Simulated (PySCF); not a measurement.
CSi (SMILES [C]=[Si]), triplet (typed; the unrestricted solution is spin-contaminated), geometry from GFN2-xTB; HF/aug-cc-pVDZ, IEF-PCM(methanol) in PySCF.

Input for PySCF:
```python
from pyscf import gto, scf, solvent

mol = gto.M(
    atom='''
Si   -0.00000000   -0.00000000   -0.51650126
C     0.00000000    0.00000000    1.20516961
''',
    basis='aug-cc-pvdz',
    spin=2,
    verbose=4,
)

mf = scf.UHF(mol)
mf = mf.PCM()
mf.with_solvent.method = 'IEF-PCM'
mf.with_solvent.eps = 32.613
mf.with_solvent.vdw_scale = 1.1
mf.kernel()
```

Question: Write the output that PySCF gives for this input, abridged.

Answer: 
```
PySCF version 2.14.0

[INPUT] verbose = 4
[INPUT] num. atoms = 2
[INPUT] num. electrons = 20
[INPUT] charge = 0
[INPUT] spin (= nelec alpha-beta = 2S) = 2
[INPUT] symmetry False subgroup None
[INPUT] Mole.unit = angstrom
[INPUT] Symbol           X                Y                Z      unit          X                Y                Z       unit  Magmom
[INPUT]  1 Si     0.000000000000   0.000000000000  -0.516501260000 AA    0.000000000000   0.000000000000  -0.976045924393 Bohr   0.0
[INPUT]  2 C      0.000000000000   0.000000000000   1.205169610000 AA    0.000000000000   0.000000000000   2.277440496549 Bohr   0.0

nuclear repulsion = 25.8184572277046
number of shells = 16
number of NR pGTOs = 85
number of NR cGTOs = 50
basis = aug-cc-pvdz
ecp = {}

******** <class 'pyscf.solvent._attach_solvent.PCMUHF'> ********
method = PCMUHF
initial guess = minao
damping factor = 0
level_shift factor = 0
DIIS = <class 'pyscf.scf.diis.CDIIS'>
diis_start_cycle = 1
diis_space = 8
diis_damp = 0
SCF conv_tol = 1e-09
SCF conv_tol_grad = None
SCF max_cycles = 50
direct_scf = True
direct_scf_tol = 1e-13
number electrons alpha = 11  beta = 9
******** <class 'pyscf.solvent.pcm.PCM'> (In testing) ********

WARN: PCM is an experimental feature. It is still in testing.
Features and APIs may be changed in the future.

lebedev_order = 29 (302 grids per sphere)
eps = 32.613
frozen = False
Set gradient conv threshold to 3.16228e-05
PCM E_diel = -0.000108873979119442
Solvent Energy = -0.000108873979119442
init E= -326.435925305349

PCM E_diel = -0.00632373279864634
Solvent Energy = -0.00632373279864634
cycle= 1 E= -326.567918288481  delta_E= -0.132  |g|= 0.148  |ddm|= 0.95
PCM E_diel = -0.0108992812350534
Solvent Energy = -0.0108992812350534
cycle= 2 E= -326.596319030986  delta_E= -0.0284  |g|= 0.0768  |ddm|= 0.264
PCM E_diel = -0.00798934206300985
Solvent Energy = -0.00798934206300985
cycle= 3 E= -326.603745395525  delta_E= -0.00743  |g|= 0.0414  |ddm|= 0.106
PCM E_diel = -0.0084311040969353
Solvent Energy = -0.0084311040969353
cycle= 4 E= -326.609305528085  delta_E= -0.00556  |g|= 0.0295  |ddm|= 0.0998
PCM E_diel = -0.00760693751284758
Solvent Energy = -0.00760693751284758
cycle= 5 E= -326.613496171095  delta_E= -0.00419  |g|= 0.0252  |ddm|= 0.0875
PCM E_diel = -0.00657392217602531
Solvent Energy = -0.00657392217602531
cycle= 6 E= -326.618499983634  delta_E= -0.005  |g|= 0.0213  |ddm|= 0.12
PCM E_diel = -0.00560548304271845
Solvent Energy = -0.00560548304271845
cycle= 7 E= -326.622399902164  delta_E= -0.0039  |g|= 0.0192  |ddm|= 0.102
PCM E_diel = -0.0045931950191006
Solvent Energy = -0.0045931950191006
cycle= 8 E= -326.626366709873  delta_E= -0.00397  |g|= 0.0161  |ddm|= 0.116
PCM E_diel = -0.00277949642867415
Solvent Energy = -0.00277949642867415
cycle= 9 E= -326.628944209423  delta_E= -0.00258  |g|= 0.0191  |ddm|= 0.323
PCM E_diel = -0.00344458575975185
Solvent Energy = -0.00344458575975185
cycle= 10 E= -326.629643555823  delta_E= -0.000699  |g|= 0.00762  |ddm|= 0.18
PCM E_diel = -0.00303701631483806
Solvent Energy = -0.00303701631483806
cycle= 11 E= -326.630213145721  delta_E= -0.00057  |g|= 0.00169  |ddm|= 0.0708
PCM E_diel = -0.00298141792529129
Solvent Energy = -0.00298141792529129
cycle= 12 E= -326.630226761381  delta_E= -1.36e-05  |g|= 0.00105  |ddm|= 0.0108
PCM E_diel = -0.00296209665480984
Solvent Energy = -0.00296209665480984
cycle= 13 E= -326.630232018428  delta_E= -5.26e-06  |g|= 0.00027  |ddm|= 0.00656
PCM E_diel = -0.00295682380110569
Solvent Energy = -0.00295682380110569
cycle= 14 E= -326.630232318173  delta_E= -3e-07  |g|= 8.02e-05  |ddm|= 0.00178
PCM E_diel = -0.00295841830341165
Solvent Energy = -0.00295841830341165
cycle= 15 E= -326.63023233975  delta_E= -2.16e-08  |g|= 3.12e-05  |ddm|= 0.000425
PCM E_diel = -0.00295848820206806
Solvent Energy = -0.00295848820206806
cycle= 16 E= -326.630232343907  delta_E= -4.16e-09  |g|= 1.03e-05  |ddm|= 0.000163
PCM E_diel = -0.00295870255564769
Solvent Energy = -0.00295870255564769
cycle= 17 E= -326.6302323445  delta_E= -5.92e-10  |g|= 6.41e-06  |ddm|= 3.93e-05
PCM E_diel = -0.00295872739758628
Solvent Energy = -0.00295872739758628
Extra cycle  E= -326.630232344719  delta_E= -2.19e-10  |g|= 6.27e-06  |ddm|= 1.3e-05
converged SCF energy = -326.630232344719  <S^2> = 2.5091613  2S+1 = 3.3221447
```
